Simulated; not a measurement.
Species: the vanadium ion V3+. Configuration: [Ar] 3d2.

All-electron calculation, Dirac Kohn-Sham, LDA (Slater exchange, VWN5 correlation), spin-unpolarised, spherical densities, finite nucleus; open shells fill j = l - 1/2 first; Fermi nuclear charge, rms radius 3.6002 fm. Program: a radial shooting solver on a logarithmic mesh with Libxc functionals.

Energy parts (Ry):
| part | energy |
|---|---|
| total | -1890.37050 |
| kinetic | 1909.81122 |
| electron-nucleus | -4456.49512 |
| Hartree | 740.83513 |
| exchange-correlation | -84.52173 |

Orbitals (lengths in bohr, moments of r in powers of bohr):
| orbital | occ. | eigenvalue (Ry) | <r^4> | <r^2> | <1/r> | small-component weight |
|---|---|---|---|---|---|---|
| 1s1/2 | 2 | -395.7758 | 0.00009132 | 0.005959 | 22.80 | 6.78e-03 |
| 2s1/2 | 2 | -46.74074 | 0.02239 | 0.1129 | 4.800 | 1.20e-03 |
| 2p1/2 | 2 | -39.86443 | 0.01730 | 0.09169 | 4.744 | 1.18e-03 |
| 2p3/2 | 4 | -39.34416 | 0.01790 | 0.09343 | 4.678 | 1.17e-03 |
| 3s1/2 | 2 | -7.60145 | 1.650 | 1.015 | 1.506 | 2.59e-04 |
| 3p1/2 | 2 | -5.72091 | 2.249 | 1.148 | 1.391 | 2.28e-04 |
| 3p3/2 | 4 | -5.65660 | 2.318 | 1.166 | 1.377 | 2.25e-04 |
| 3d3/2 | 2 | -2.73846 | 6.230 | 1.713 | 1.094 | 1.49e-04 |
| 3d5/2 | 0 | -2.73217 | 6.281 | 1.720 | 1.092 | 1.49e-04 |

The highest occupied level is 3d3/2 at -37.259 eV. The electron density at the nucleus is 9822 e/bohr^3. For comparison, the ionisation energy in NIST's Atomic Spectra Database is 46.709 eV (measured). In exact Kohn-Sham theory the highest level is minus the ionisation energy, but local and semilocal functionals leave it too shallow, through self-interaction and a potential that decays too fast; potentials with the right tail come closer. Summed over all electrons, <r^2> = 13.21 bohr^2, which gives a Langevin (diamagnetic) susceptibility term of -10.5 x 10^-6 cm^3/mol.

Beside tabulated values, note that spin-unpolarised runs miss the spin-polarisation part of the exchange energy of open shells.

Timing: the calculation behind this took 0.1 s of wall time on one thread of Arm Neoverse N1. The host was shared with other jobs.
